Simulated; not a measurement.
Two structures, one formula

The two ends of one reaction step of C2H9FSi, singlet (PBE0-D4/def2-TZVP).

A:

| atom | x (Å) | y (Å) | z (Å) |
| --- | --- | --- | --- |
| Si1 | -0.2675 | 0.3090 | 0.6886 |
| H2 | 1.1456 | 0.6905 | 1.0499 |
| C3 | -0.3504 | -1.5458 | 0.5084 |
| C4 | -0.7393 | 1.2059 | -0.8775 |
| H5 | -1.0939 | 0.7708 | 1.8373 |
| H6 | 2.2389 | 0.2536 | -0.1231 |
| F7 | 2.6840 | -0.0614 | -0.8771 |
| H8 | 0.3156 | -1.8813 | -0.2903 |
| H9 | -1.3664 | -1.8646 | 0.2624 |
| H10 | -0.0537 | -2.0459 | 1.4329 |
| H11 | -0.6646 | 2.2880 | -0.7504 |
| H12 | -0.0809 | 0.9121 | -1.6984 |
| H13 | -1.7674 | 0.9691 | -1.1627 |

B:

Si1  (-0.297, 0.611, 0.658)
H2  (2.793, -1.127, -1.184)
C3  (-0.625, -1.186, 0.987)
C4  (-0.600, 1.085, -1.111)
H5  (-1.099, 1.467, 1.574)
H6  (2.675, -0.625, -0.643)
F7  (1.248, 0.909, 0.998)
H8  (-0.020, -1.821, 0.335)
H9  (-1.678, -1.421, 0.807)
H10  (-0.395, -1.442, 2.023)
H11  (-0.358, 2.136, -1.282)
H12  (0.008, 0.480, -1.789)
H13  (-1.651, 0.935, -1.373)
(Å)

Basis: def2-TZVPP; cores frozen in the correlated methods. B3LYP uses VWN-RPA correlation.

(1) Which structure is lower at CCSD(T), and by how much? (To be estimated.)

T1 diagnostic: at most 0.010.

Answers

(1) Computed: B, by 113.2 kJ/mol (electronic energy, against the other). By their contacts, A is a complex of C₂H₈Si (C[SiH2]C) + HF and B is a complex of C₂H₇FSi (C[SiH](C)F) + H₂.

All methods give the same order:

| method | E(B) − E(A) (kJ/mol) |
| --- | --- |
| SPW92 | -95.4 |
| PBE-D4 | -102.9 |
| BLYP-D4 | -114.8 |
| r2SCAN-D4 | -117.7 |
| B97M-V | -117.8 |
| PBE0-D4 | -104.8 |
| B3LYP-D4 | -115.5 |
| r2SCAN0-D4 | -115.7 |
| BHLYP-D4 | -119.3 |
| CAM-B3LYP-D4 | -117.5 |
| wB97X-V | -115.0 |
| wB97M-V | -116.1 |
| B2PLYP | -117.3 |
| PBE-QIDH | -110.8 |
| RPA on PBE | -114.2 |
| HF | -125.9 |
| MP2 | -117.1 |
| CCSD | -113.9 |
| CCSD(T) | -113.2 |

For scale, one of the runs: CCSD(T)/def2-TZVPP, 261 basis functions, launched by `dft run in.yaml --threads 4 --pin off --events-out ev --progress --plain --max-ram 9574MiB`. Time: 3.9 min of wall clock on 4 CPU threads of an Arm Neoverse N1; the host was shared. Peak host memory: 6.2 GiB.
